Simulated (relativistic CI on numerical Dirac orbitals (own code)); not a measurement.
**Electric-dipole lines of Rn31+**

Calculated at this level of theory: Dirac-Coulomb-Breit CI, orbitals from a KLI potential per configuration, model QED, unscaled Slater integrals (own radial code, finite nucleus).

Configuration list (outside the closed core [Ar] 3d10 4d10): 4s2 4p6 4f9, 4s2 4p6 4f8 5s, 4s2 4p6 4f7 5s2, 4s2 4p5 4f10, 4s 4p6 4f10, 4s2 4p6 4f8 6s, 4p6 4f11. Levels of other configurations are missing.

| λ vac (Å) | Lower | Upper | A (s⁻¹) | log gf | S velocity/length |
| --- | --- | --- | --- | --- | --- |
| 75.515 | 4s2 4p6 4f9 6H°_15/2 [1] | 4s2 4p6 4f8 5s 8F_13/2 [199] | 3.35e-01 | -11.40 | 3.40 |
| 75.966 | 4s2 4p6 4f9 4F°_9/2 [2] | 4s2 4p6 4f8 5s 6D_9/2 [200] | 7.60e-01 | -11.18 | 1.55 |
| 76.222 | 4s2 4p6 4f9 4G°_11/2 [3] | 4s2 4p6 4f8 5s 6D_9/2 [200] | 4.78e-01 | -11.38 | 3.36 |
| 77.406 | 4s2 4p6 4f9 4G°_11/2 [3] | 4s2 4p6 4f8 5s 8F_13/2 [199] | 2.04e-01 | -11.59 | 4.37 |
| 78.098 | 4s2 4p6 4f9 6F°_11/2 [6] | 4s2 4p6 4f8 5s 6D_9/2 [200] | 4.22e-01 | -11.41 | 3.81 |
| 78.289 | 4s2 4p6 4f9 6H°_13/2 [4] | 4s2 4p6 4f8 5s 8F_13/2 [199] | 4.97e-02 | -12.19 | 1.00 |
| 78.483 | 4s2 4p6 4f9 6F°_7/2 [8] | 4s2 4p6 4f8 5s 6D_9/2 [200] | 1.77e-02 | -12.79 | 0.39 |
| 78.687 | 4s2 4p6 4f9 6H°_7/2 [11] | 4s2 4p6 4f8 5s 6D_9/2 [200] | 4.89e-02 | -12.34 | 0.29 |
| 79.342 | 4s2 4p6 4f9 6F°_11/2 [6] | 4s2 4p6 4f8 5s 8F_13/2 [199] | 4.68e-01 | -11.21 | 0.68 |
| 79.653 | 4s2 4p6 4f9 6H°_15/2 [7] | 4s2 4p6 4f8 5s 8F_13/2 [199] | 8.59e-02 | -11.94 | 3.81 |
| 81.876 | 4s2 4p6 4f9 4F°_9/2 [25] | 4s2 4p6 4f8 5s 6D_9/2 [200] | 2.08e-02 | -12.68 | 1.60 |
| 82.071 | 4s2 4p6 4f9 2H°_9/2 [26] | 4s2 4p6 4f8 5s 6D_9/2 [200] | 3.13e-02 | -12.50 | 3.77 |
| 82.405 | 4s2 4p6 4f9 4G°_7/2 [27] | 4s2 4p6 4f8 5s 6D_9/2 [200] | 3.39e-02 | -12.46 | 0.76 |
| 82.602 | 4s2 4p6 4f9 4G°_11/2 [21] | 4s2 4p6 4f8 5s 8F_13/2 [199] | 8.31e-02 | -11.92 | 0.20 |
| 84.215 | 4s2 4p6 4f9 6P°_7/2 [43] | 4s2 4p6 4f8 5s 6D_9/2 [200] | 4.82e-01 | -11.29 | 1.02 |
| 84.425 | 4s2 4p6 4f9 4G°_9/2 [44] | 4s2 4p6 4f8 5s 6D_9/2 [200] | 1.89e-02 | -12.69 | 2.02 |
| 85.541 | 4s2 4p6 4f9 2I°_11/2 [53] | 4s2 4p6 4f8 5s 6D_9/2 [200] | 3.37e-02 | -12.43 | 4.95 |
| 85.933 | 4s2 4p6 4f9 4K°_11/2 [57] | 4s2 4p6 4f8 5s 6D_9/2 [200] | 1.88e-02 | -12.68 | 4.29 |
| 86.166 | 4s2 4p6 4f9 4G°_9/2 [59] | 4s2 4p6 4f8 5s 6D_9/2 [200] | 2.78e-02 | -12.51 | 2.02 |
| 86.167 | 4s2 4p6 4f9 4L°_13/2 [45] | 4s2 4p6 4f8 5s 8F_13/2 [199] | 1.42e-02 | -12.66 | 3.23 |
| 86.231 | 4s2 4p6 4f9 4K°_15/2 [46] | 4s2 4p6 4f8 5s 8F_13/2 [199] | 4.33e-02 | -12.17 | 4.45 |
| 87.035 | 4s2 4p6 4f9 2I°_11/2 [53] | 4s2 4p6 4f8 5s 8F_13/2 [199] | 1.50e-02 | -12.62 | 1.17 |
| 87.360 | 4s2 4p6 4f9 2H°_11/2 [70] | 4s2 4p6 4f8 5s 6D_9/2 [200] | 7.86e-02 | -12.05 | 4.88 |
| 87.504 | 4s2 4p6 4f9 4G°_7/2 [73] | 4s2 4p6 4f8 5s 6D_9/2 [200] | 8.23e-02 | -12.02 | 1.38 |
| 88.765 | 4s2 4p6 4f9 4K°_15/2 [68] | 4s2 4p6 4f8 5s 8F_13/2 [199] | 1.93e-02 | -12.50 | 4.87 |
| 88.773 | 4s2 4p6 4f9 4H°_9/2 [84] | 4s2 4p6 4f8 5s 6D_9/2 [200] | 4.07e-02 | -12.32 | 0.45 |
| 89.656 | 4s2 4p6 4f9 4D°_7/2 [94] | 4s2 4p6 4f8 5s 6D_9/2 [200] | 4.17e-02 | -12.30 | 0.52 |
| 89.677 | 4s2 4p6 4f9 2H°_9/2 [95] | 4s2 4p6 4f8 5s 6D_9/2 [200] | 4.78e-02 | -12.24 | 2.61 |
| 89.995 | 4s2 4p6 4f9 2K°_13/2 [79] | 4s2 4p6 4f8 5s 8F_13/2 [199] | 3.39e-02 | -12.24 | 0.99 |
| 92.235 | 4s2 4p6 4f9 2H°_11/2 [115] | 4s2 4p6 4f8 5s 6D_9/2 [200] | 3.92e-02 | -12.30 | 3.90 |

Terms are leading LS components. Brackets give the number of a level in order of energy, since labels repeat. The list gives strong lines, with weight on those to low levels, among the lowest 200 of 2537 levels, so that lines to higher ones, which can be the strongest, are missing. Levels whose partners in the same complex of configurations lie outside the list can be far off, and so can their lines. Rates are taken at the computed energies, electric ones in the length gauge. A velocity-to-length ratio far from 1 marks an uncertain rate.

At this charge energies of transitions that change n are usually good to better than 1 %, and those within a shell (Δn = 0) to a few per cent. Terms inside the open d or f shell come out 10 to 20 % too wide with unscaled integrals.

LS names give the leading component of a level, which can be under half, so a name can repeat, a term be missing and a line seem to break the LS rules.

Run time: the run behind this took 1.1 s on one thread (processor not recorded).
